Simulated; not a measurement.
`[SiH3][SiH]1CO[SiH2]1` → `[SiH3][SiH]1OC[SiH2]1`  (isomerisation)

Isolated molecules relaxed with PBE0-D4/def2-TZVP; ΔE leaves out vibrations. CCSD(T)/CBS adds triple-zeta CCSD(T) − MP2 to the extrapolated MP2 energy (def2 sets, frozen cores). Functionals use def2-TZVPP. B3LYP here is the variant with VWN-RPA as its local correlation; programs differ in this.

```json
{"level": "r2SCAN-D4", "ΔE (kcal/mol)": "1.7", "difference from CCSD(T)/CBS": "0.0"}
{"level": "PBE0-D4", "ΔE (kcal/mol)": "1.6", "difference from CCSD(T)/CBS": "-0.1"}
{"level": "B3LYP-D4", "ΔE (kcal/mol)": "1.3", "difference from CCSD(T)/CBS": "-0.4"}
{"level": "ωB97M-V", "ΔE (kcal/mol)": "1.6", "difference from CCSD(T)/CBS": "-0.1"}
{"level": "B2PLYP", "ΔE (kcal/mol)": "1.5", "difference from CCSD(T)/CBS": "-0.2"}
{"level": "PBE", "ΔE (kcal/mol)": "1.3", "difference from CCSD(T)/CBS": "-0.4"}
{"level": "r2SCAN", "ΔE (kcal/mol)": "1.6", "difference from CCSD(T)/CBS": "-0.1"}
{"level": "PBE0", "ΔE (kcal/mol)": "1.5", "difference from CCSD(T)/CBS": "-0.2"}
{"level": "B3LYP", "ΔE (kcal/mol)": "1.2", "difference from CCSD(T)/CBS": "-0.5"}
{"level": "HF/def2-TZVPP", "ΔE (kcal/mol)": "1.4", "difference from CCSD(T)/CBS": "-0.3"}
{"level": "MP2/def2-TZVPP", "ΔE (kcal/mol)": "2.0", "difference from CCSD(T)/CBS": "0.3"}
{"level": "SCS-MP2/def2-TZVPP", "ΔE (kcal/mol)": "1.9", "difference from CCSD(T)/CBS": "0.2"}
{"level": "CCSD/def2-TZVPP", "ΔE (kcal/mol)": "1.7", "difference from CCSD(T)/CBS": "0.0"}
{"level": "HF/def2-QZVPP", "ΔE (kcal/mol)": "1.4", "difference from CCSD(T)/CBS": "-0.3"}
{"level": "MP2/def2-QZVPP", "ΔE (kcal/mol)": "2.0", "difference from CCSD(T)/CBS": "0.3"}
{"level": "HF/CBS(def2)", "ΔE (kcal/mol)": "1.4", "difference from CCSD(T)/CBS": "-0.3"}
{"level": "CCSD(T)/CBS", "ΔE (kcal/mol)": "1.7", "difference from CCSD(T)/CBS": "0"}
```

Largest T1 diagnostic among the species: 0.014.

CCSD(T)/CBS has its own doubt, a few kJ/mol and more with outer-core shells, so smaller differences from it don't rank the levels.

Wall times of runs on species here (13 atoms): PBE0-D4/def2-TZVPP single point (2 runs), 4.6 to 4.8 s each; r2SCAN-D4/def2-TZVPP single point (2 runs), 6.5 to 7 s each; B3LYP-D4/def2-TZVPP single point (2 runs), 7.5 to 8 s each; MP2/def2-QZVPP single point (2 runs), 33 to 34 s each; PBE0-D4/def2-TZVP relaxation (2 runs), 47 to 49 s each; CCSD(T)/def2-TZVPP single point (2 runs), 4.2 to 4.7 min each. They ran on 4 threads of Arm Neoverse V1. The hosts were shared, so the times are rough. The program was a development build.
